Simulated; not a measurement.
Consider the substitution at a C–Si bond: `S[SiH2]C[SeH]` + NH₃ → `NC[SeH]` + `[SiH3]S`.

Gas-phase electronic energies from the program, PBE0-D4/def2-TZVP geometries. CCSD(T)/CBS adds triple-zeta CCSD(T) − MP2 to the extrapolated MP2 energy (def2 sets, frozen cores). This one scheme is used for every species. DFT in def2-TZVPP. B3LYP here is the variant with VWN-RPA as its local correlation; programs differ in this. For Se outer-core shells are correlated without core-valence functions, which leaves a few kJ/mol of doubt a bond. Scalar relativity is left out up to krypton. Each species was taken in one conformer, which may not be the lowest.

(1) Is it downhill or uphill in electronic energy at CCSD(T)/CBS, and by how much? (Estimate.)

(2) What do these levels give: ωB97M-V, PBE0, B3LYP, SCS-MP2/def2-TZVPP, MP2/def2-QZVPP, HF/CBS(def2)? (Estimate.)

Largest T1 diagnostic among the species: 0.011.

Answers

(1) Computed: Uphill: ΔE = +0.87 eV.

(2) Computed: ωB97M-V 0.83, PBE0 0.78, B3LYP 0.73, SCS-MP2/def2-TZVPP 0.83, MP2/def2-QZVPP 0.92, HF/CBS(def2) 0.69 eV.

The D4 term adds +0.07 eV with B3LYP and +0.04 eV with PBE0; it sums over pairs of atoms, weighted by their polarisabilities, and B3LYP, whose exchange is more repulsive, gets the larger term. In def2-TZVPP, CCSD(T) changes the Hartree–Fock value by +0.15 eV (the triples alone add +0.02 eV) and MP2 changes it by +0.21 eV.

Wall times of runs on species here (4 to 10 atoms): PBE0-D4/def2-TZVPP single point (4 runs), 0.46 to 4 s each; wB97M-V/def2-TZVPP single point (4 runs), 1.9 to 14 s each; PBE0-D4/def2-TZVP relaxation (4 runs), 2.4 to 69 s each; CCSD(T)/def2-TZVPP single point (4 runs), 1.6 s to 2.8 min each. They ran on 2 to 4 threads of AMD EPYC 7R13 or Arm Neoverse V1 (where recorded). Some hosts were shared, and the program was a development build.
